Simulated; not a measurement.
Input:

Input:
```yaml
crystal:
  periodic: [false, false, false]
  atoms:
    - {symbol: Zn, position_ang: [-0.00000000, -0.00000000, -0.39802834]}
    - {symbol: F, position_ang: [0.00000000, 0.00000000, 1.32676115]}
basis:
  gaussian:
    orbitals: def2-TZVPD
hamiltonian:
  xc: {name: B3LYP}
total_charge: 2
magnetization: {spin_polarized: true, initial_magnetization: 1}
```

Problem. What final total energy does it print?

Solution. -1878.22906 Eh (B3LYP/def2-TZVPD). The basis has 91 functions.
